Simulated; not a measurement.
Compare A (`CN[SiH](C)F`) with its isomer B (`C[SiH2]NCF`).

Calculated with an electronic-structure code (gas phase, PBE0-D4/def2-TZVP geometries, no zero-point term in ΔE). CCSD(T)/CBS adds triple-zeta CCSD(T) − MP2 to the extrapolated MP2 energy (def2 sets, frozen cores). Functionals use def2-TZVPP. B3LYP here is the variant with VWN-RPA as its local correlation; programs differ in this. Each species was taken in one conformer, which may not be the lowest.

Problem. Which is lower in electronic energy at CCSD(T)/CBS, and by how much? (Best estimate.)

Solution. The program gave: A, by 50.2 kcal/mol.

Problem. Give E(B) − E(A) in kcal/mol with HF/def2-TZVPP, ωB97M-V, r2SCAN-D4, MP2/def2-TZVPP, PBE-D4, B3LYP, B3LYP-D4. (An estimate is asked.)

Solution. The calculation gave: HF/def2-TZVPP 49.5, ωB97M-V 48.5, r2SCAN-D4 48.2, MP2/def2-TZVPP 50.8, PBE-D4 45.5, B3LYP 47.8, B3LYP-D4 48.0. None reverses the order clearly.

Largest T1 diagnostic: 0.011.

From PBE to PBE0 (25 % exact exchange), in def2-TZVPP and without D4, E(B) − E(A) moves by +1.6 kcal/mol.

Wall-clock times of runs on species here (13 atoms): PBE-D4/def2-TZVPP single point (2 runs), 3.1 to 3.2 s each; CCSD(T)/def2-TZVPP single point (2 runs), 4.9 to 5.2 min each. They ran on 4 threads of Arm Neoverse V1. The hosts were shared, so the times are rough. The program was a development build.
